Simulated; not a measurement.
Tb59+, configuration [He] 2s1 2p2 3d1 (not the ground configuration). Calculated with a radial shooting solver on a logarithmic mesh with Libxc functionals: Dirac Kohn-Sham, exchange-only PBE, spin-unpolarised, spherical densities, point nucleus; open shells are shared between the two j in proportion to 2j + 1.

Normalised radial functions P(r) = r R(r) (large component), r in bohr:

```
   r/bohr * 1s1/2, o 2s1/2, + 2p1/2 (the largest magnitude, 5.88, reaches the edge; | marks zero, & curves that meet)
   0.0022                             +   o      *
 0.002709                             |+   o       *
 0.003362                             |+    o        *
  0.00414                             |+    o           *
 0.005097                             |+     o            *
 0.006275                             | +     o             *
 0.007726                             | +     o               *
 0.009589                             |  +     o                *
  0.01181                             |   +   o                  *
  0.01454                             |     + o                  *
   0.0179                             |     o+                  *
  0.02221                             |   o    +              *
  0.02735                             o          +         *
  0.03367                         o   |            +  *
  0.04146                     o       |           *  +
  0.05104                 o           |       *       +
  0.06335              o              |   *           +
  0.07799             o               | *            +
  0.09603              o              |*          +
   0.1182                  o          *        +
   0.1467                      o      *    +
   0.1807                         o   *  +
   0.2224                           o *+
   0.2739                             &
   0.3372                             &
   0.4185                             &
   0.5152                             &
```

1s1/2: eigenvalue -58050 eV, 0 radial nodes, <r> = 0.0214 bohr, 90 % of the charge inside 0.0388 bohr. 2s1/2: eigenvalue -13890.0 eV, 1 radial node at r = 0.0275 bohr, <r> = 0.0872 bohr, 90 % of the charge inside 0.135 bohr. 2p1/2: eigenvalue -13669.4 eV, 0 radial nodes, <r> = 0.0721 bohr, 90 % of the charge inside 0.118 bohr.

The calculation behind this took 0.07 s on one thread (processor not recorded).
